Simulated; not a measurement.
Reactions of CH$_{7}$SSbSi (`[SiH3][CH](S)[SbH2]`).

Gas-phase electronic energies from the program, PBE0-D4/def2-TZVP geometries. CCSD(T)/CBS is the MP2 limit (def2-TZVPP, def2-QZVPP) plus CCSD(T) − MP2 in def2-TZVPP, frozen cores. This one scheme is used for every species. Elements past krypton have def2 core potentials. For Sb outer-core shells are correlated without core-valence functions, which leaves a few kJ/mol of doubt a bond. One conformer a species, not always the lowest.

Order these by ΔE at CCSD(T)/CBS, lowest first. (An estimate is asked.)
A. `[SiH3][CH](S)[SbH2]` + `CCN` → `C[CH](N)[SbH2]` + `[SiH3]CS`
B. `[SiH3][CH](S)[SbH2]` + `O[SiH2][AlH2]` → `[AlH2][SiH2]O[SiH3]` + `S[CH2][SbH2]`
C. `[SiH3][CH](S)[SbH2]` + `C=NCO` → `C=NC[O][SbH2]` + `[SiH3]CS`
D. `[SiH3][CH](S)[SbH2]` + `N=CS` → `[SiH3]/N=C\S` + `S[CH2][SbH2]`
E. `[SiH3][CH](S)[SbH2]` + `O=C([SiH3])S` → `O=C([SiH3])S[SiH3]` + `S[CH2][SbH2]`
F. `[SiH3][CH](S)[SbH2]` + `N[SiH3]` → `[SiH3][NH][SbH2]` + `[SiH3]CS`
G. `[SiH3][CH](S)[SbH2]` + CH₄ → `C[CH](S)[SbH2]` + SiH₄
H. `[SiH3][CH](S)[SbH2]` + H₂ → `[SiH3][CH2][SbH2]` + H₂S

B (-97.4 kJ/mol), H (-78.6 kJ/mol), E (-56.6 kJ/mol), D (-31.6 kJ/mol), C (-18.6 kJ/mol), F (-7.0 kJ/mol), A (+12.0 kJ/mol), G (+47.5 kJ/mol).

Largest T1 diagnostic: 0.017, for `O=C([SiH3])S`.

Wall times of runs on species here (2 to 12 atoms): PBE0-D4/def2-TZVPP single point (21 runs), 0.05 to 4.7 s each; PBE0-D4/def2-TZVP vibrational analysis (15 runs), 0.15 s to 3.7 min each. They ran on 2 to 4 threads of various AMD EPYC and Arm Neoverse processors (where recorded). Some hosts were shared, so the times are rough. The program was a development build.
